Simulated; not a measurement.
Reactions of C3H4ClFSi (`C#CC[SiH](F)Cl`).

Gas-phase electronic energies from the program, PBE0-D4/def2-TZVP geometries. CCSD(T)/CBS adds triple-zeta CCSD(T) − MP2 to the extrapolated MP2 energy (def2 sets, frozen cores). This one scheme is used for every species. DFT in def2-TZVPP. B3LYP here is the variant with VWN-RPA as its local correlation; programs differ in this. def2 core potentials past Kr. For Ge, Se, Te outer-core shells are correlated without core-valence functions, which leaves a few kJ/mol of doubt a bond. Scalar relativity is left out up to krypton. One conformer a species, not always the lowest.

```csv
reaction,B3LYP-D4 (kJ/mol),ωB97M-V (kJ/mol),CCSD(T)/CBS(def2) (kJ/mol)
`C#CC[SiH](F)Cl` + `N=CO` → `C#C/N=C/O` + `C[SiH](F)Cl`,8,18,22
`C#CC[SiH](F)Cl` + H₂Te → `C#CC[TeH]` + `F[SiH2]Cl`,46,54,44
`C#CC[SiH](F)Cl` + `[NH2][GeH2][Cl]` → `F[SiH](Cl)[NH][GeH2][Cl]` + `C#CC`,-75,-74,-76
`C#CC[SiH](F)Cl` + H₂Se → `C#CC[SeH]` + `F[SiH2]Cl`,61,66,62
`C#CC[SiH](F)Cl` + CH₃SH → `C#CCS` + `C[SiH](F)Cl`,2,1,1
`C#CC[SiH](F)Cl` + `[NH2][GeH3]` → `F[SiH](Cl)[NH][GeH3]` + `C#CC`,-84,-83,-84
```

Largest T1 diagnostic: 0.015, for `C#C/N=C/O`.

Wall times of runs on species here: PBE0-D4/def2-TZVP vibrational analysis (13 runs), 1.5 s to 2.6 min each. They ran on 2 to 4 threads of various AMD EPYC, Arm Neoverse and Intel Xeon processors (where recorded). Some shared hosts; development build.
